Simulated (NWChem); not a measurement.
Molecule: CH3NO2Si; SMILES [Si@H]1(O)N=CO1

```xyz
8

O     -0.0162    -1.8576    -0.4091
Si     0.0496    -0.4507     0.4229
N      1.1391     0.8537    -0.0790
C      0.0436     1.4971    -0.2661
O     -1.1003     0.7873    -0.0530
H      0.1305    -1.8362    -1.3603
H     -0.0498    -0.8014     1.8507
H     -0.0777     2.5507    -0.5651
```
Atoms are numbered in this order, from 1.

Program: NWChem. Coordinates come from a PBE0/def2-SVP optimisation. Level M06-2X/def2-SVP: energy and gradient on several grids; changes count from the extra-fine grid, which is no exact limit either.

| grid | size of the energy change (μHa) | largest change of a gradient component (μHa/bohr) | time, medium = 1 (rough) |
|---|---|---|---|
| xcoarse | 30000 | 6000 | about 1 |
| coarse | 1000 | 900 | about 1 |
| medium | 60 | 300 | about 1 |
| fine | < 10 | 70 | about 1 |
| xfine | < 10 | < 30 | 3 |
